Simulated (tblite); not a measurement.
Species: C₃H₁₁N₂Si (doublet state).
Z-matrix (Å and degrees, GFN2-xTB geometry), rows numbered from 1:
```
C 
C   1  1.5304
N   2  1.4297  1  112.95
Si  3  1.7248  2  123.45  1   -86.52
N   4  1.6903  3   99.67  2   175.83
C   5  1.3941  4  128.49  3   178.06
H   1  1.0881  2  110.21  3   -60.82
H   1  1.0868  2  109.75  3    58.72
H   1  1.0871  2  110.48  3   178.95
H   2  1.0919  1  109.33  3  -119.93
H   2  1.0973  1  109.04  3   121.96
H   3  1.0082  2  113.14  1    65.50
H   4  1.4727  3  106.64  2   -62.32
H   4  1.4812  3  114.84  2    55.09
H   6  1.0988  5  112.18  4    56.45
H   6  1.0947  5  109.87  4   177.58
H   6  1.0986  5  111.32  4   -62.27
```

Computed with GFN2-xTB (tblite): harmonic, unscaled wavenumbers at the GFN2-xTB geometry, gas phase. The method is semi-empirical: single wavenumbers can be off by several per cent or more. Modes of hydrogen on silicon can be 10 to 20 % off. One conformer, not necessarily the lowest. Open shells enter through the occupations alone, without spin polarisation, and single modes of such species can be off by tens of per cent.

Harmonic wavenumbers (cm⁻¹): 42.6, 48.2, 75.6, 123.6, 132.1, 206.4, 234.2, 298.6, 392.4, 455.0, 482.3, 579.0, 691.1, 768.5, 807.6, 847.1, 851.3, 960.3, 969.6, 1058.8, 1092.1, 1100.5, 1173.4, 1240.8, 1263.6, 1321.2, 1361.7, 1377.5, 1396.8, 1435.6, 1439.2, 1484.6, 1490.4, 1499.4, 2058.2, 2159.2, 2841.2, 2872.2, 2901.4, 2933.7, 2975.9, 3030.1, 3036.7, 3046.9, 3456.6.

A = 9161, B = 1151, C = 1144 MHz; mass 103.069 u (most abundant isotopes); point group C1, symmetry number 1; spin multiplicity 2.

Q: What is the zero-point energy?

A: ½Σν̃ = 30007 cm⁻¹ = 358.96 kJ/mol.

Q: Give the ideal-gas entropy at 350 K and 1 bar in the rigid-rotor, harmonic-oscillator model (classical rotation).

A: Translation 170.00, rotation 117.81, vibration 145.17, spin (R ln 2) 5.76: S = 438.7 J/(mol K).

Q: And Cp and H(350 K) − H(0)?

A: Cp = 162.94 J/(mol K), of which vibrations give 129.68 (their classical limit is 45 R = 374.2); H(350 K) − H(0) = 36.26 kJ/mol without the zero-point energy, 24.62 from vibrations.

Q: How do the functions run with temperature in this model?

A: 
```tsv
T (K)	S (J/(mol K))	Cp (J/(mol K))	H − H(0) (kJ/mol)	G − H(0) (kJ/mol)	ln q(vib)
50	247.8	60.7	2.27	-10.12	0.81
100	296.7	81.4	5.86	-23.81	2.34
298.15	414.1	145.4	28.27	-95.18	7.73
373.15	449.4	170.6	40.12	-127.58	9.56
500	504.9	209.0	64.27	-188.16	12.52
750	601.0	265.3	124.04	-326.72	18.04
1000	682.9	303.3	195.42	-487.48	23.12
```

q(vib) and H(0) count from the zero-point level.

Q: What must be added to the electronic energy to get the Gibbs energy at 350 K and 1 bar?

A: ZPE + [H(350 K) − H(0)] − T·S = 358.96 + 36.26 − 153.56 = 241.66 kJ/mol.

Q: Blend soft modes into free rotors: weight 1/[1 + (100 cm⁻¹/ν̃)⁴] for the oscillator and the rest for a rotor with moment μB/(μ + B), μ = h/(8π²ν), B = 10⁻⁴⁴ kg m². What vibrational entropy results?

A: 128.49 J/(mol K) in place of 145.17, which changes −T·S at 350 K by +5.84 kJ/mol.

Q: Which modes carry the vibrational entropy at 350 K?

A: 42.6 cm⁻¹: 22.81; 48.2 cm⁻¹: 21.79; 75.6 cm⁻¹: 18.06; 123.6 cm⁻¹: 14.03; 132.1 cm⁻¹: 13.49; 206.4 cm⁻¹: 9.93 J/(mol K); the other 39 give 45.05 together.

Hindered rotation and anharmonicity are outside this model. Other conformers, if any are populated, would add a mixing term that is left out. The structure is chiral; the term R ln 2 for an equal mix with its mirror image is left out.

Time: 0.59 s of wall time. Hardware: one thread, Arm Neoverse V1 (aarch64), on a shared host. This covers the Hessian and the dipole derivatives.
